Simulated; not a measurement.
```yaml
crystal:
  periodic: [false, false, false]
  atoms:
    - {symbol: C, position_ang: [-1.840162, 1.478095, 0.044917]}
    - {symbol: C, position_ang: [-1.740342, 0.188344, 0.348405]}
    - {symbol: O, position_ang: [-0.643983, -0.593086, 0.296039]}
    - {symbol: C, position_ang: [0.557737, 0.021603, -0.133209]}
    - {symbol: Si, position_ang: [1.931990, -1.273006, -0.114738]}
    - {symbol: H, position_ang: [-2.802510, 1.960415, 0.142619]}
    - {symbol: H, position_ang: [-1.007803, 2.077529, -0.296710]}
    - {symbol: H, position_ang: [-2.592831, -0.389611, 0.689148]}
    - {symbol: H, position_ang: [0.435724, 0.435317, -1.143605]}
    - {symbol: H, position_ang: [0.814676, 0.860870, 0.527547]}
    - {symbol: H, position_ang: [3.184483, -0.611118, -0.567895]}
    - {symbol: H, position_ang: [1.601237, -2.388220, -1.037192]}
    - {symbol: H, position_ang: [2.122284, -1.801833, 1.259373]}
basis:
  gaussian: {orbitals: cc-pVTZ, final_grid: {core_spheres: 1, valence_spheres: 1, degree: 5}}
total_charge: -1
magnetization: {spin_polarized: true, initial_magnetization: 1}
hamiltonian: {xc: {name: wB97M-V}}
output: {forces: true}
```

```sh
$ dft run in.yaml --threads 4 --pin off --events-out ev --progress --plain --max-ram 10444MiB
```

Output, abridged:

```
Functional definition: wB97M-V
1423 factors; their error is unknown
364 factors; integrals over basis functions are off by at most 1.2e-5 eV
mean field evaluation 1: about -13156.9682 eV, gradient 2.8e1 eV
mean field evaluation 2: about -13154.2903 eV, gradient 3.5e1 eV
mean field evaluation 4: about -13160.8604 eV, gradient 3.5e0 eV
mean field evaluation 8: about -13125.6704 eV, gradient 6.2e1 eV
mean field evaluation 16: about -13131.0211 eV, gradient 2.0e-1 eV
mean field -13132.17229540 eV, -482.5984305497 hartree, gradient 1.9e-5 eV, S^2 0.751659; 4 other end points of the search recorded, 0 dependent functions left out
reference -13132.17255644 eV, -482.5984401428 hartree; 25, 24 occupied and 241, 242 virtual orbitals, 1423 factors
Total energy: -13132.17255644 eV, -482.5984401428 hartree
Atom 0 at    -1.840162     1.478095     0.044917 Å, force     2.630177   -14.107544     2.967793 eV/Å
Atom 1 at    -1.740342     0.188344     0.348405 Å, force     3.585913     8.039661    -2.858217 eV/Å
Atom 2 at    -0.643983    -0.593086     0.296039 Å, force    -6.723519     9.291513    -0.817020 eV/Å
Atom 3 at     0.557737     0.021603    -0.133209 Å, force     1.008681    -1.974839     0.276521 eV/Å
Atom 4 at     1.931990    -1.273006    -0.114738 Å, force    -1.702459     2.476794    -0.243992 eV/Å
Atom 5 at    -2.802510     1.960415     0.142619 Å, force     1.961928    -1.048591    -0.176750 eV/Å
Atom 6 at    -1.007803     2.077529    -0.296710 Å, force    -2.654096    -2.546588     1.244505 eV/Å
Atom 7 at    -2.592831    -0.389611     0.689148 Å, force     4.160683     2.443710    -1.565648 eV/Å
Atom 8 at     0.435724     0.435317    -1.143605 Å, force     0.113711    -0.933153     3.442142 eV/Å
Atom 9 at     0.814676     0.860870     0.527547 Å, force    -1.194767    -2.406778    -2.340577 eV/Å
Atom 10 at     3.184483    -0.611118    -0.567895 Å, force    -1.032069    -0.356776     0.324762 eV/Å
Atom 11 at     1.601237    -2.388220    -1.037192 Å, force     0.093147     0.749974     0.616942 eV/Å
Atom 12 at     2.122284    -1.801833     1.259373 Å, force    -0.247330     0.372618    -0.870460 eV/Å
Dipole moment:    -1.112736     0.280284     0.182350 e Å
```

In this input the integration grid is far too coarse. Self-consistency was reached. The result belongs to that input, not to the molecule as meant.
